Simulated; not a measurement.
The numbers below are computed, except where a source is named.
Exchange energies: the exact (Fock) value of the Kohn-Sham orbitals and density-functional approximations, as 100 (|E| - |E exact|)/|E exact|, negative where the magnitude is too small. Species: Rb+ [Kr]; Og [Rn] 5f14 6d10 7s2 7p6; Cn [Rn] 5f14 6d10 7s2; K+ [Ar]; Cs4+ [Kr] 4d10 5s2 5p3. Level of theory: non-relativistic Kohn-Sham, LDA (Slater exchange, Perdew-Wang correlation), spin-polarised, spherical densities, point nucleus (a radial shooting solver on a logarithmic mesh with Libxc functionals). Every spin shell is full or empty, so the densities are truly spherical. Functionals are evaluated on that one density, not self-consistently.

\begin{tabular}{lrrrrr}
functional & Rb+ & Og & Cn & K+ & Cs4+ \\ \hline
exact (hartree) & -97.6457 & -645.651 & -595.151 & -32.4977 & -182.816 \\
LDA & -5.47 & -3.22 & -3.28 & -7.49 & -4.69 \\
B88 & +0.06 & +0.01 & +0.02 & -0.02 & +0.03 \\
PW91 & +0.02 & 0.00 & +0.01 & -0.12 & -0.01 \\
PW86 & +0.01 & -0.54 & -0.52 & +0.40 & -0.24 \\
AM05 & -5.03 & -3.08 & -3.14 & -6.63 & -4.38 \\
B86b & +0.06 & -0.06 & -0.05 & +0.05 & -0.01 \\
G96 & +0.34 & +0.45 & +0.46 & +0.11 & +0.36 \\
TPSS & -0.12 & -0.54 & -0.52 & +0.16 & -0.32 \\
revTPSS & -0.82 & -0.90 & -0.89 & -0.54 & -0.93 \\
\end{tabular}

Run times: 5 timed runs behind this took 0.19 to 0.52 s of wall time each (median 0.31 s), on one thread (processor not recorded).
